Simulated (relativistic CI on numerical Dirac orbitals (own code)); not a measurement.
**Md22+: q coefficients and field-shift factors**

Method of calculation: Dirac-Coulomb-Breit CI, separate exchange-only KLI orbitals for each configuration, derivatives by finite differences, unscaled Slater integrals, QED left out (own radial code, finite nucleus).

CI space (outside the closed core [Xe] 4f14): 5d10 6s, 5d10 5f, 5d10 6p, 5d10 6d, 5d9 6s 5f, 5d10 6f, 5d9 5f2, 5d9 6s2. Levels of other configurations are missing.

With x = (α/α₀)² − 1 an excitation energy changes as ω = ω₀ + qx; K = 2q/ω₀ is the relative enhancement. Terms are leading LS components, so labels can repeat. The field-shift factor is F = δν/δ⟨r²⟩ for the transition from the lowest level.

Lowest level 5d10 6s 2S_1/2.

```
             Level  ω₀ (cm⁻¹)  q (cm⁻¹)  F (GHz/fm²)
   5d10 5f 2F°_5/2      93839    696700        -3050
   5d10 5f 2F°_7/2     123136    721100        -3040
   5d10 6p 2P°_1/2     284896     80330        -2520
   5d10 6p 2P°_3/2     592676    552600        -2950
    5d10 6d 2D_3/2    1032475    574300        -2950
    5d10 6d 2D_5/2    1084753    612900        -2870
    5d9 6s2 2D_5/2    1150490   -699600         3100
 5d9 6s 5f 4P°_1/2    1168615    -18170          130
 5d9 6s 5f 4P°_3/2    1182546    -13410          131
 5d9 6s 5f 2P°_1/2    1195753     -5513         76.9
 5d9 6s 5f 4D°_5/2    1205716    -12410          135
5d9 6s 5f 4H°_11/2    1208043    -16900          128
 5d9 6s 5f 2H°_9/2    1211503    -14630          113
```

At this charge transitions that keep the count of f electrons are usually good to a few per cent. Levels that differ in their count of f electrons can be misplaced by several ten thousand cm⁻¹, since the correlation energy of f electrons is missing or only estimated; rates across such gaps can be off by orders of magnitude.

Problem. Which transition from the lowest level has the largest |K|?

Solution. 5d10 5f 2F°_5/2 at 93839 cm⁻¹, K = 14.8.
